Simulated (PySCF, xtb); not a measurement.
C9H8SSe, SMILES Cc1ccsc1-c1ccc[se]1.

GFN2-xTB (xtb 6.7.1) at its own geometry gives an orbital gap of 2.60 eV and a dipole moment of 0.73 D.

Coordinates come from a PBE-D3(BJ)/def2-SVP optimisation. The structure was generated by enumeration, and PubChem lists no compound with its InChIKey, so it may never have been made. Other conformers were not sampled.

Q: What does PBE/def2-SVP in PySCF give? (An estimate is asked for; the answer gives what the named calculation found.)

A: gap 2.79 eV (levels -4.84 and -2.05 eV), dipole 0.69 D.
